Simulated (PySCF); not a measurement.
Spectrum to structure. The calculation used TDDFT wB97X-D/def2-SVPD, vertical, gas phase, core orbitals frozen in the response (PySCF). Geometries: PBE0-D3(BJ)/def2-SVP, one conformer each. Relativistic effects are left out although some hold elements past zinc.

```
state  E (eV)       f  main configurations (H = HOMO, L = LUMO)
   S1    5.20   0.066                    H→L (67%), H→L+2 (12%)
   S2    5.82   0.145                    H→L+2 (80%), H→L (13%)
   S3    5.92   0.120                     H→L+1 (81%), H→L (9%)
   S4    6.05  0.0032     H→L+3 (55%), H→L+5 (22%), H→L+4 (14%)
   S5    6.52  0.0065     H→L+4 (50%), H→L+6 (20%), H→L+3 (11%)
   S6    6.68  0.0034      H→L+5 (43%), H→L+8 (16%), H→L+3 (9%)
   S7    6.96   0.051      H→L+7 (30%), H→L+6 (26%), H-1→L (9%)
   S8    7.14   0.020                H-1→L (49%), H-1→L+1 (11%)
   S9    7.30  0.0031                               H→L+8 (62%)
  S10    7.31   0.061   H→L+7 (30%), H→L+6 (16%), H-1→L+1 (12%)
```

Triplets computed (Tamm–Dancoff): 4.80, 5.43, 5.77, 5.79 eV.

Orbital energies (eV): HOMO-3 -11.03, HOMO-2 -10.29, HOMO-1 -9.93, HOMO -7.85, LUMO 1.40, LUMO+1 1.63, LUMO+2 1.73.

Question: Which candidate is it?
A. `[H][Si]([H])([H])NC(C)(C)C`
B. `[H][Si]([H])([H])N1CCCC1`
C. `C[N](C)[GeH2][GeH2][SiH3]`

Answer: C. Its S1, at 5.20 eV, is the lowest among the candidates; the nearest of the others has S1 at 5.76 eV. S1 is HOMO→LUMO (67%), HOMO→LUMO+2 (12%). Löwdin shares by element: HOMO nitrogen 49%, germanium 17%, carbon 7% or more (atoms not listed hold the other 27%); LUMO germanium 34%, silicon 24%, hydrogen 10% or more (atoms not listed hold the other 32%). At the same level the other candidates give, for their lowest levels:
- `[H][Si]([H])([H])N1CCCC1`: 5.76 eV (f 0.008); 6.56 eV (f 0.015); 6.60 eV (f 0.022); 6.87 eV (f 0.028); 7.05 eV (f 0.039); T1 5.64 eV; HOMO -8.00, LUMO 2.14 eV
- `[H][Si]([H])([H])NC(C)(C)C`: 6.11 eV (f 0.010); 6.81 eV (f 0.001); 7.13 eV (f 0.005); 7.50 eV (f 0.035); 7.57 eV (f 0.009); T1 5.90 eV; HOMO -8.50, LUMO 2.00 eV

The values belong to the conformer `[CH3:1][N:2]([CH3:3])[GeH2:4][GeH2:5][SiH3:6]`: C1–N2–Ge4–Ge5 71°, N2–Ge4–Ge5–Si6 171°.

Without π bonds the low states are Rydberg-like; a valence basis with one diffuse set may place them up to an eV too high.

Timing: 3 timed runs behind this (TDDFT wB97X-D/def2-SVPD; inputs of 17 to 19 atoms) needed 53 s to 3.1 min of wall time each, on one thread of various AMD EPYC and Arm Neoverse processors. The hosts were shared, so the times are rough.
